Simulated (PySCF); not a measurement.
I2Zn (SMILES [I][Zn][I]), singlet, at a GFN2-xTB geometry (such geometries of metal compounds can be far from the true shape) (core potentials on I). Base run: B3LYP/def2-SV(P) in PySCF.

PySCF was given this input:
```python
from pyscf import gto, scf, dft

mol = gto.M(
    atom='''
Zn    0.00000000    0.00000000    0.00000000
I    -0.00000000   -0.00000000   -2.44623139
I     0.00000000    0.00000000    2.44623139
''',
    basis='def2-sv(p)',
    ecp={'I': 'def2-sv(p)'},
    verbose=4,
)

mf = dft.RKS(mol)
mf.xc = 'b3lyp'
mf.kernel()
```

Variants of this job, named by their change:

| change | ΔE vs base (kcal/mol) | <S^2> | SCF cycles |
|---|---|---|---|
| base | 0.000 | 0.000 | 10 |
| charge = 0; multiplicity = 5; reference = restricted open-shell | 250.2 | 6.000 | 15 |
| charge = 2; multiplicity = 1 | 579.6 | 0.000 | 11 |
| reference = unrestricted | 0.000 | 0.000 | 10 |
| charge = 0; multiplicity = 3 | 95.5 | 2.003 | 12 |
| charge = -1; multiplicity = 2; reference = restricted open-shell | -6.79 | 0.750 | 10 |
| charge = 0; multiplicity = 5 | 259.3 | 6.003 | 14 |
| charge = 1; multiplicity = 2 | 219.1 | 0.754 | 12 |
| charge = 1; multiplicity = 2; reference = restricted open-shell | 219.5 | 0.750 | 13 |
| charge = -1; multiplicity = 2 | -6.95 | 0.751 | 11 |
| charge = 1; multiplicity = 4 | 317.2 | 3.755 | 14 |

Open shells are given as the SCF converged; they aren't shown to be the lowest states, and a large step between rows can be another state.

All states are at the same geometry, so the differences are vertical. Another spin state of an ion may lie lower. Anions depend strongly on diffuse functions, and one that lies above the neutral species isn't bound at this level. A row whose <S^2> is well above S(S+1) is a mixture of spin states.
